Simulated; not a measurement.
Reactions of C2H8B2O, SMILES `BCB(C)O`.

Computed with an electronic-structure code on PBE0-D4/def2-TZVP structures; ΔE is electronic, products minus reactants. CCSD(T)/CBS is the MP2 limit (def2-TZVPP, def2-QZVPP) plus CCSD(T) − MP2 in def2-TZVPP, frozen cores. This one scheme is used for every species. Functionals use def2-TZVPP. Triplets are unrestricted, without spin–orbit coupling. For Br outer-core shells are correlated without core-valence functions, which leaves a few kJ/mol of doubt a bond. Scalar relativity is left out up to krypton. One conformer a species, not always the lowest.

```
                                         reaction  r2SCAN-D4 (kcal/mol)  ωB97M-V (kcal/mol)  CCSD/CBS(def2) (kcal/mol)  CCSD(T)/CBS(def2) (kcal/mol)
              `BCB(C)O` + `BN` → `BNB` + `CB(C)O`                 -19.2               -20.1                      -21.0                         -20.5
`BCB(C)O` + `CC[SiH2]C` → `BC[SiH2]CC` + `CB(C)O`                  -1.0                -1.2                       -1.2                          -1.2
                `BCB(C)O` + H–F → `BCB(C)F` + H₂O                  -3.2                -3.1                       -2.9                          -2.4
               `BCB(C)O` + HBr → `CB(O)Br` + `BC`                 -18.0               -17.4                      -18.1                         -17.8
            `BCB(C)O` + `OCS` → `CB(O)SCO` + `BC`                 -16.1               -14.4                      -14.2                         -14.8
             `BCB(C)O` + CH₃OH → `COB(C)O` + `BC`                 -28.6               -28.7                      -28.6                         -28.1
                `BCB(C)O` + NH₃ → `CB(O)CN` + BH₃                  29.6                27.8                       27.3                          27.9
         `BCB(C)O` → `[CH2]` (triplet) + `BB(C)O`                 122.3               128.5                      123.9                         126.9
                 `BCB(C)O` + HCl → `BCCl` + `CBO`                  21.9                21.0                       20.8                          21.3
                    `BCB(C)O` + H₂ → `BCBO` + CH₄                  -3.3                -4.0                       -5.0                          -4.1
```

Largest T1 diagnostic: 0.013, for `BCBO`.

Wall times of runs on species here (2 to 16 atoms): PBE0-D4/def2-TZVPP single point (27 runs), 0.05 to 6 s each on 2 to 4 threads, plus one NVIDIA H100 GPU for one of the runs; wB97M-V/def2-TZVPP single point (27 runs), 0.15 to 19 s each on 2 to 4 threads, plus one NVIDIA H100 GPU for one of the runs; CCSD(T)/def2-TZVPP single point (27 runs), 0.1 s to 21 min each on 2 to 4 threads, plus one NVIDIA H100 GPU for one of the runs; PBE0-D4/def2-TZVP vibrational analysis (23 runs), 0.15 s to 3.3 min each on 2 to 4 threads. They ran on various AMD EPYC, Arm Neoverse and Intel Xeon processors (where recorded). Some hosts and some GPUs were shared, and the program was a development build.
